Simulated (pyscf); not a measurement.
O=C⁻–OH (SMILES O=[C-]O) -> O=CH–O⁻ (SMILES O=C[O-]), a hydrogen shift (singlet surface; H–O broken, C–H formed). Optimised with ωB97X-D3(BJ)/def2-SVPD in PySCF. Correlated levels are frozen-core, on RHF or UHF. ΔMP2 is the change of the MP2 total energy from the triple- to the quadruple-zeta basis. Energies in kcal/mol from the reactant's lowest minimum found.

Small-basis levels: PySCF, no dispersion term, spherical d functions. AM1 to PM7: differences of heats of formation from MOPAC, which are fitted to 298 K values and so differ in kind from electronic energies by zero-point and thermal terms. GFN2-xTB: tblite. 

| level | barrier | reaction energy |
|---|---|---|
| HF/STO-3G | (withheld) | -18.9 |
| HF/3-21G | 59.7 | -34.3 |
| MP2/6-31G* | 32.2 | -47.1 |
| SVWN5/6-31G* | 22.2 | -48.0 |
| BP86/6-31G* | 26.3 | -46.2 |
| PBE/6-31G* | 25.7 | -46.9 |
| B3LYP/STO-3G | 56.3 | -33.1 |
| B3LYP/6-31G* | 32.3 | -46.2 |
| B3LYP/6-311+G** | 31.6 | -37.0 |
| GFN2-xTB | (withheld) | -64.4 |
| PM3 | 51.3 | -18.4 |
| PM7 | 47.9 | -18.2 |
| CCSD(T)/def2-TZVPPD + ΔMP2(QZVPPD) | (withheld) | -34.7 |

Q: What belongs in the gaps?

A: 
- HF/STO-3G, barrier: 95.9
- GFN2-xTB, barrier: 45.8
- CCSD(T)/def2-TZVPPD + ΔMP2(QZVPPD), barrier: 32.5

Against the last row the barrier runs from -10.3 (SVWN5/6-31G*) to +63.4 kcal/mol (HF/STO-3G). CCSD(T)/def2-TZVPPD + ΔMP2(QZVPPD) has limits of its own. On the reactant side the descent ends in a point that may be a rotor saddle (no frequency run), 1.5 kcal/mol over the lowest minimum found and 31.0 kcal/mol under the saddle at ωB97X-D3(BJ)/def2-TZVPD. One saddle was located; it need not be the lowest between these sides. The CCSD(T) − MP2 part came from the unnamed code, without density fitting, on the same reference.
